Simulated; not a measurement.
Values are calculated unless marked as measured or tabulated.
Si+, configuration [Ne] 3s1.75 3p1 4s0.25 (fractional occupations, a model configuration).

Code: a radial shooting solver on a logarithmic mesh with Libxc functionals. Model: scalar-relativistic Kohn-Sham, LDA (Slater exchange, VWN5 correlation), spin-unpolarised, spherical densities, point nucleus.

Energy parts (hartree):
total: -288.40270
kinetic: 288.85223
electron-nucleus: -684.56774
Hartree: 126.62157
exchange-correlation: -19.30877

Orbitals (lengths in bohr, moments of r in powers of bohr; r(90%) holds 90 % of the orbital's charge):
orbital  occ.  eigenvalue (hartree)  r(90%)
1s          2             -65.78208   0.200
2s          2              -5.51374   0.899
2p          6              -3.92926   0.905
3s       1.75              -0.74507    3.06
3p          1              -0.46957    3.71
4s       0.25              -0.19168    7.96

The highest occupied level is 4s at -5.216 eV. The density falls to 0.001 e/bohr^3 at r = 3.99 bohr. Summed over all electrons, <r^2> = 26.59 bohr^2, which gives a Langevin (diamagnetic) susceptibility term of -21.1 x 10^-6 cm^3/mol.

The calculation behind this took 0.08 s (wall time) on one thread (processor not recorded).
